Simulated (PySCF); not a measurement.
H$_{6}$NSi$_{2}$ (SMILES [SiH2]N[SiH3]), doublet, at a GFN2-xTB geometry, with bond 6-2 at 2.2 times its length.

Here is a job for PySCF.
```python
from pyscf import gto, scf, dft

mol = gto.M(
    atom='''
Si    1.537702   -0.331450   -0.395989
N     0.165859    0.523254    0.240340
Si   -1.507797    0.090431    0.196521
H     1.221719   -1.751783   -0.390373
H     2.692488    0.057229    0.409819
H     0.586791    2.623536    0.806762
H    -1.633039   -1.253801    0.760172
H    -2.020397    0.092459   -1.178717
H    -2.197636    1.089459    1.011472
''',
    basis='6-31g*',
    charge=0,
    spin=1,
    verbose=4,
)

mf = dft.UKS(mol)
mf.xc = 'pbe'
mf.kernel()
mo_i, mo_e, stable_i, stable_e = mf.stability(internal=True, external=False, return_status=True, nroots=6, tol=1e-6)
print('internally stable:', stable_i, ' externally stable:', stable_e)
if not stable_i:
    umf = mf.copy()
    umf.scf_summary = {}
    umf.kernel(umf.make_rdm1(mo_i, mf.mo_occ))
mf.analyze()
```

Question: What does this run give for the <S^2>, number of basis functions, total energy, dipole moment, HOMO energy, nuclear repulsion energy?

Answer: 
```json
{
 "<S^2>": "0.757",
 "number_of_basis_functions": "62",
 "total_energy": "-636.757462 Ha",
 "dipole_moment": "2.73 D",
 "HOMO energy": "-4.68 eV",
 "nuclear_repulsion_energy": "143.7562 Eh"
}
```

These values belong to the state on which the SCF converged, which isn't shown to be the lowest.

Question: Roughly what does it cost on one core?

Answer: roughly 40 core-seconds.
